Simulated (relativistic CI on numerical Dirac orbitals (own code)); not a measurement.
Computed by Dirac-Coulomb-Breit CI, KLI orbitals optimised for each configuration, QED by a radiative potential, unscaled Slater integrals (own radial code, finite nucleus).

The strongest absorption lines from the ground level of an ion, among the configurations computed and to levels below about 2000 eV (vacuum wavelength in nm, gf): 0.96533 (1), 0.97582 (0.87), 0.97949 (1.3), 1.0136 (0.046), 1.0550 (0.2), 2.2288 (0.84), 2.2501 (0.41), 2.4034 (0.054).

(1) Which ion is it?
A. No⁸⁵⁺
B. Th⁷¹⁺
C. Cm⁷⁹⁺
D. Th⁷³⁺

Answers

(1) D. Th⁷³⁺ has 17 electrons and the ground level 3s2 3p5 2P°_3/2; the strongest line goes to 3s2 3p4 3d 2D_5/2. The pattern of lines fixes the number of electrons, and along that sequence the line energies rise steadily with the charge (about as its square where n changes within one kind of shell, about linearly where n is kept but much faster in heavy ions where fine structure, which grows about as Z⁴, sets the gap, and irregularly where shells cross), which fixes Z. Configurations outside the model, such as inner-shell arrays, can give stronger lines. At this charge energies of transitions that change n are usually good to better than 1 %, and those within a shell (Δn = 0) to a few per cent.

LS names give the leading component of a level, which can be under half, so a name can repeat, a term be missing and a line seem to break the LS rules.

The run behind this took 1.3 s on one thread of Arm Neoverse V2. The host was shared, so the time is rough.
